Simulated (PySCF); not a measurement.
Job file and geometry (Å, from GFN2-xTB) of an NMR shielding run on SMILES [CH3][GeH2][S]C(C)=S, C₃H₈GeS₂, GIAO PBE0/pcSseg-1 NMR shielding, non-relativistic, gas phase in PySCF; density fitting, a coarse starting grid and PySCF grid level 2 are the driver's defaults:

```
$ OMP_NUM_THREADS=1 python probes_run.py task.json out

{"job": {"kind": "nmr", "xc": "PBE0", "basis": "pcSseg-1"}, "charge": 0, "multiplicity": 1}
C     -2.407312     0.583712     0.351424
Ge    -1.420243    -1.090435     0.007897
S      0.677284    -1.006430     0.842527
C      1.377805     0.100124    -0.291127
C      2.821114     0.393808    -0.080414
S      0.527518     0.761833    -1.519862
H     -2.295320     0.864384     1.396460
H     -2.043481     1.394915    -0.271631
H     -3.462115     0.429514     0.145441
H     -1.349542    -1.576975    -1.412664
H     -1.987581    -2.219613     0.842848
H      3.137285     1.210193    -0.725240
H      3.412753    -0.492593    -0.314806
H      3.011157     0.647089     0.962178
```

**Question.** Write the output of this run.

**Answer.** 
```
coarse grid: 55368 points
cycle   1  E = -2991.4881642021  dE = -1.214e-01  |g| = 9.461e-01  |ddm| = 3.644e+00
cycle   2  E = -2991.3969717024  dE =  9.119e-02  |g| = 1.096e+00  |ddm| = 1.404e+00
cycle   3  E = -2991.5602172620  dE = -1.632e-01  |g| = 2.590e-01  |ddm| = 1.137e+00
cycle   4  E = -2991.5777519506  dE = -1.753e-02  |g| = 9.291e-02  |ddm| = 4.102e-01
cycle   5  E = -2991.5798305595  dE = -2.079e-03  |g| = 1.107e-02  |ddm| = 1.093e-01
cycle   6  E = -2991.5798643738  dE = -3.381e-05  |g| = 3.168e-03  |ddm| = 1.908e-02
cycle   7  E = -2991.5798664341  dE = -2.060e-06  |g| = 1.380e-03  |ddm| = 4.667e-03
final grid: 113136 points
cycle   8  E = -2991.5798647960  dE =  8.523e-07  |g| = 2.166e-03  |ddm| = 5.049e-03
cycle   9  E = -2991.5798621483  dE =  2.648e-06  |g| = 3.595e-03  |ddm| = 8.262e-03
cycle  10  E = -2991.5798662305  dE = -4.082e-06  |g| = 2.969e-04  |ddm| = 5.412e-03
cycle  11  E = -2991.5798662552  dE = -2.472e-08  |g| = 5.055e-05  |ddm| = 3.852e-04
cycle  12  E = -2991.5798662559  dE = -6.730e-10  |g| = 7.355e-06  |ddm| = 6.017e-05
converged SCF energy = -2991.5798662559

GIAO shielding tensors (ppm)
atom      isotropic    diamagn.    paramagn.     s11        s22        s33       span
  0 C      186.855     250.480     -63.625    175.153    186.455    198.956     23.803
  1 Ge    1449.402    2755.633   -1306.231   1262.212   1484.889   1601.106    338.894
  2 S      240.855    1059.273    -818.418   -152.234    237.320    637.478    789.713
  3 C      -72.256     263.112    -335.367   -230.795   -117.840    131.867    362.662
  4 C      143.512     246.327    -102.815    121.243    121.972    187.320     66.077
  5 S     -305.613    1059.910   -1365.524  -1072.276   -280.150    435.586   1507.862
  6 H       31.255      30.038       1.216     26.036     28.550     39.179     13.143
  7 H       30.082      31.004      -0.921     23.558     30.048     36.640     13.081
  8 H       31.205      27.731       3.473     26.094     27.655     39.865     13.771
  9 H       26.503      29.272      -2.769     19.921     21.859     37.730     17.808
 10 H       27.010      28.986      -1.976     20.193     21.702     39.134     18.942
 11 H       28.403      28.607      -0.204     24.020     28.226     32.963      8.942
 12 H       28.457      27.482       0.975     25.108     27.397     32.866      7.758
 13 H       28.534      28.507       0.027     24.674     28.221     32.706      8.032
```

Relativistic effects, spin–orbit coupling among them, are left out; they matter for Ge and for the light atoms bonded to it.

Size and cost of the density-fitted run: 180 basis functions, 56 s wall time on 1 thread of an Arm Neoverse N1, shared host; peak memory 0.86 GiB.
